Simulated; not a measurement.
Numerical settings for neutral berkelium, [Rn] 5f9 7s2. Method: Dirac Kohn-Sham, BLYP, spin-unpolarised, spherical densities, finite nucleus; open shells fill j = l - 1/2 first; Fermi nuclear charge, rms radius 5.82 fm (estimated from 0.836 A^(1/3) + 0.57 fm); computed with a radial shooting solver on a logarithmic mesh with Libxc functionals. The defaults (mesh step 0.008 in ln r, mesh end at 40 bohr or more with all orbitals vanishing there, Anderson mixing 0.5 over 9 steps, residual threshold near 1e-9 with the energy settled to 1e-9 hartree or 1e-11 of itself, here a cap of 92 iterations) give E = -32200.582 hartree and 5f7/2 at -2.398 eV in 16 iterations. Run on one thread of a shared host, so times are rough (Arm Neoverse V1): 0.22 s of CPU time, 0.22 s wall, 16 iterations on 2440 mesh points. Changes against that run (0 stands for a change within the tolerance of the run):

| setting | iterations | converged | E (mhartree) | e(5f7/2) (meV) | CPU (s) |
|---|---|---|---|---|---|
| mesh step in ln r 0.03 | 16 | yes | +0.0304 | -0.00409 | 0.08 |
| mesh step in ln r 0.08 | 2 | no | diverged | - | 0.02 |
| mesh step in ln r 0.02 | 16 | yes | +0.00299 | 0 | 0.1 |
| mesh end (bohr) 5 | 14 | level above zero | +288 | +3.9e+03 | 0.17 |
| mesh end (bohr) 12 | 16 | yes | +0.293 | +26.6 | 0.21 |
| residual threshold 1e-13 | 27 | yes | 0 | 0 | 0.29 |
| residual threshold 1e-05 | 11 | yes | 0 | +0.401 | 0.18 |
| mixing 0.2 | 49 | yes | 0 | 0 | 0.75 |
| linear mixing, mixing 0.8 | 92 | no | +4.27e+04 | +403 | 2.7 |
| linear mixing, mixing 0.05 | 92 | no | +0.052 | -19.7 | 1.1 |
| mixing history 20 | 21 | yes | 0 | 0 | 0.27 |
| iteration cap 3 | 3 | no | +130 | -3e+03 | 0.06 |

Settled on a wrong energy, with an occupied level pushed above zero by the early mesh end: mesh end (bohr) 5 (+0.288 hartree). Apart from these: no run marked as converged misses the energy by more than 1 mhartree. A mesh that ends early acts as a hard wall.
